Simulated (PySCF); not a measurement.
[Dy(ox)]+ at several levels of theory

Computed with PySCF 2.14.0 (density fitting, no spin-orbit coupling) at the geometry relaxed with BP86:

```xyz
7
[Dy(ox)]+ (singlet in the valence; each metal's 4f electrons, 9 of them, lie in its core potential, out of spins and levels)
Dy    0.0000    0.0000   -0.7456
O     1.2686    0.0000    0.8096
O    -1.2686    0.0000    0.8096
C     0.7937    0.0000    2.1273
C    -0.7937    0.0000    2.1273
O     1.4709    0.0000    3.1047
O    -1.4709    0.0000    3.1047
```

```json
{"level": "BP86", "basis": "Dy lcecp-1-SVP with ECP55, O def2-SVP, C def2-SVP", "state": "singlet", "HOMO (eV)": "-10.89", "gap (eV)": "2.24", "charge on Dy1 (e)": "1.38", "population of f-type functions on Dy1 (polarisation alone where 4f lies in the core)": "0.06", "dipole about the centre of mass (D)": "9.98", "largest force component (eV/Å)": "0.01"}
{"level": "BLYP", "basis": "the same", "state": "singlet", "HOMO (eV)": "-10.64", "gap (eV)": "1.80", "charge on Dy1 (e)": "1.35", "population of f-type functions on Dy1 (polarisation alone where 4f lies in the core)": "0.06", "dipole about the centre of mass (D)": "9.80", "largest force component (eV/Å)": "0.49"}
{"level": "TPSSh", "basis": "the same", "state": "singlet", "HOMO (eV)": "-11.35", "gap (eV)": "3.04", "charge on Dy1 (e)": "1.50", "population of f-type functions on Dy1 (polarisation alone where 4f lies in the core)": "0.06", "dipole about the centre of mass (D)": "10.77", "largest force component (eV/Å)": "0.66"}
{"level": "r2SCAN", "basis": "the same", "state": "singlet", "HOMO (eV)": "-11.02", "gap (eV)": "2.75", "charge on Dy1 (e)": "1.51", "population of f-type functions on Dy1 (polarisation alone where 4f lies in the core)": "0.06", "dipole about the centre of mass (D)": "10.86", "largest force component (eV/Å)": "0.78"}
{"level": "B3LYP", "basis": "the same", "state": "singlet", "HOMO (eV)": "-11.94", "gap (eV)": "3.46", "charge on Dy1 (e)": "1.48", "population of f-type functions on Dy1 (polarisation alone where 4f lies in the core)": "0.06", "dipole about the centre of mass (D)": "10.88", "largest force component (eV/Å)": "0.93"}
```

In the lcecp rows the 4f levels are missing from HOMO and gap, and the state counts the valence alone.

Charges are Mulliken's, which hang on the basis. The relaxation used the grid (50, 194), these runs (75, 302) or, all-electron (x2c bases, spin-free X2C Hamiltonian), (99, 590).

Q: What does BP86 with Dy lcecp-1-TZVP with ECP55, O def2-TZVP, C def2-TZVP give here?

A: state singlet, HOMO (eV) -10.90, gap (eV) 2.28, charge on Dy1 (e) 1.63, population of f-type functions on Dy1 (polarisation alone where 4f lies in the core) 0.06, dipole about the centre of mass (D) 10.46, largest force component (eV/Å) 0.27. Time: 24 s on 2 threads of Arm Neoverse V1, on a shared host, from free ions and atoms.

In the first row's basis the gap widens with exact exchange: 1.8 to 2.8 eV for BLYP, BP86, r2SCAN (none); 3.0 to 3.5 eV for TPSSh, B3LYP (a fixed share).

An lcecp potential fixes the number of 4f electrons, so in runs with it no electron can move into or out of that shell.
